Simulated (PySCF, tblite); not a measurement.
Isomers of C7H9O2 (doublet state), one GFN2-xTB conformer each. Single-point energies are computed at B3LYP/pcH-1 (PySCF, gas phase, no added dispersion term), electronic only. GFN2-xTB treats the open shell by occupation alone, and not every SCF solution was tested for stability.

**Question.** Rank them by B3LYP/pcH-1 energy, lowest first (kJ/mol).
A. `[CH3:1][C:2](=[O:3])[C@@H:4]1[CH2:5][CH2:6][CH:7][C:8]1=[O:9]` (doublet state) with C1–C2–C4–C5 -167°, C2–C4–C5–C6 -85°, C4–C5–C6–C7 -27°, C5–C6–C7–C8 17°, C6–C7–C8–O9 177°
B. `[CH3:1][CH2:2][C:3](=[O:4])[C:5](=[O:6])[C@H:7]1[CH:8][CH2:9]1` (doublet state) with C1–C2–C3–O4 0°, C2–C3–C5–O6 -9°, C3–C5–C7–C8 139°
C. `[CH2:1]=[CH:2][C:3]1[C@@H:4]([CH3:5])[C@@H:6]1[O:7][CH:8]=[O:9]` (doublet state) with C1–C2–C3–C4 179°, C4–C6–O7–C8 136°, C6–O7–C8–O9 1°
D. `[CH2:1][CH2:2][CH2:3][C:4]#[C:5][C:6](=[O:7])[O:8][CH3:9]` (doublet state) with H–C1–C2–C3 -149° and 35°, C1–C2–C3–C4 -179°, C5–C6–O8–C9 180°
E. `[CH3:1][O:2][C:3]1=[CH:4][C@@H:5]2[CH2:6][C@@H:7]2[CH:8][O:9]1` (doublet state) with C1–O2–C3–C4 -174°, C3–C4–C5–C6 61°, C4–C5–C6–C7 -104°, C5–C6–C7–C8 104°, C6–C7–C8–O9 -54°
F. `[CH2:1]=[C:2]([CH3:3])/[CH:4]=[C:5]\[C:6](=[O:7])[O:8][CH3:9]` (doublet state) with C1–C2–C4–C5 179°, C4–C5–C6–O7 -66°, C5–C6–O8–C9 180°
G. `[CH2:1]=[C:2][C@:3]([CH3:4])([CH:5]=[CH2:6])[C:7](=[O:8])[OH:9]` (doublet state) with C1–C2–C3–C4 -156°, C2–C3–C5–C6 101°, C2–C3–C7–O8 86°, C3–C7–O9–H 174°
H. `[CH2:1][O:2][C:3](=[O:4])/[CH:5]=[CH:6]/[C:7](=[CH2:8])[CH3:9]` (doublet state) with H–C1–O2–C3 180° and 0°, C1–O2–C3–O4 0°, O2–C3–C5–C6 179°, C5–C6–C7–C8 179°

**Answer.** A (0.0), H (90.8), F (154.6), C (159.3), G (167.4), B (175.4), D (195.9), E (219.9).

As drawn, the highest has a three-membered ring, which the lowest lacks. Neighbours under 21 kJ/mol apart (C=C(C)/C=[C]\C(=O)OC and C=C[C]1[C@@H](C)[C@@H]1OC=O; C=C[C]1[C@@H](C)[C@@H]1OC=O and C=[C][C@](C)(C=C)C(=O)O; C=[C][C@](C)(C=C)C(=O)O and CCC(=O)C(=O)[C@H]1[CH]C1; CCC(=O)C(=O)[C@H]1[CH]C1 and [CH2]CCC#CC(=O)OC) can change places with a better method, another conformer or zero-point energy. GFN2-xTB itself gives, in the same order: 0.0, 141.0, 171.7, 149.1, 216.8, 225.1, 224.9, 89.4. Both levels put the same isomer lowest; measured from each level's own lowest isomer, the values differ by up to 130.5 kJ/mol (COC1=C[C@@H]2C[C@@H]2[CH]O1: 89.4 against 219.9).

**Question.** What happens when harmonic zero-point energies from GFN2-xTB frequencies are added?

**Answer.** 
```tsv
SMILES	ZPE (kJ/mol)	electronic (kJ/mol)	with ZPE (kJ/mol)
CC(=O)[C@@H]1CC[CH]C1=O	373.1	0.0	0.0
[CH2]OC(=O)/C=C/C(=C)C	362.1	90.8	79.9
C=C(C)/C=[C]\C(=O)OC	363.4	154.6	144.9
C=C[C]1[C@@H](C)[C@@H]1OC=O	365.6	159.3	151.8
C=[C][C@](C)(C=C)C(=O)O	361.2	167.4	155.5
CCC(=O)C(=O)[C@H]1[CH]C1	365.5	175.4	167.8
[CH2]CCC#CC(=O)OC	359.5	195.9	182.3
COC1=C[C@@H]2C[C@@H]2[CH]O1	371.1	219.9	217.9
```

The zero-point energies span 13.6 kJ/mol. The order is unchanged.

Wall time of the runs with 18 atoms in the input: PySCF (8 runs), 59 s to 2.9 min each. They ran on one thread of various AMD EPYC, Arm Neoverse and Intel Xeon processors. The hosts were shared with other jobs.
